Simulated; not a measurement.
Reactions of CH4SSeSi, SMILES `[SiH3]C(S)=[Se]`.

Computed with an electronic-structure code on PBE0-D4/def2-TZVP structures; ΔE is electronic, products minus reactants. CBS: MP2 limit from def2 TZ/QZ plus the TZ coupled-cluster correction, frozen cores. This one scheme is used for every species. DFT in def2-TZVPP. def2 core potentials past Kr. For Se, Sn outer-core shells are correlated without core-valence functions, which leaves a few kJ/mol of doubt a bond. Scalar relativity is left out up to krypton. One conformer a species, not always the lowest.

```tsv
reaction	ωB97X-V (eV)	ωB97M-V (eV)	B2PLYP (eV)	r2SCAN-D4 (eV)	CCSD(T)/CBS(def2) (eV)
`[SiH3]C(S)=[Se]` + `CC(N)O` → `CC(N)O[SiH3]` + `SC=[Se]`	-0.94	-0.92	-0.94	-0.90	-0.87
`[SiH3]C(S)=[Se]` + H₂ → `SC=[Se]` + SiH₄	-0.28	-0.24	-0.29	-0.20	-0.17
`[SiH3]C(S)=[Se]` + H₂ → `[SiH3]C=[Se]` + H₂S	-0.28	-0.26	-0.24	-0.04	-0.23
`[SiH3]C(S)=[Se]` → `[SeH][SiH]1CS1`	-1.79	-1.76	-1.53	-1.69	-1.64
`[SiH3]C(S)=[Se]` + `[NH2][SnH3]` → `[SiH3][NH][SnH3]` + `SC=[Se]`	-0.62	-0.60	-0.61	-0.56	-0.58
`[SiH3]C(S)=[Se]` + `[OH][Al]([OH])[SH]` → `[OH][Al]([SH])[O][SiH3]` + `SC=[Se]`	-1.18	-1.15	-1.20	-1.13	-1.11
`[SiH3]C(S)=[Se]` → `S=C[SiH2][SeH]`	-0.68	-0.69	-0.58	-0.53	-0.64
`[SiH3]C(S)=[Se]` + `OCS` → `OCS[SiH3]` + `SC=[Se]`	-0.65	-0.64	-0.64	-0.69	-0.60
`[SiH3]C(S)=[Se]` + H–F → `FC(S)=[Se]` + SiH₄	0.55	0.61	0.63	0.56	0.85
`[SiH3]C(S)=[Se]` + CH₄ → `CC([SiH3])=[Se]` + H₂S	0.22	0.25	0.32	0.41	0.26
```

Largest T1 diagnostic: 0.017, for `SC=[Se]`.

Wall times of runs on species here (2 to 14 atoms): PBE0-D4/def2-TZVPP single point (20 runs), 0.05 to 6.5 s each; wB97X-V/def2-TZVPP single point (20 runs), 0.15 to 14 s each; PBE0-D4/def2-TZVP relaxation (20 runs), 0.15 s to 2.6 min each; PBE0-D4/def2-TZVP vibrational analysis (17 runs), 0.15 s to 3.2 min each. They ran on 2 to 4 threads of various AMD EPYC, Arm Neoverse and Intel Xeon processors (where recorded). Some hosts were shared with other jobs. The program was a development build.
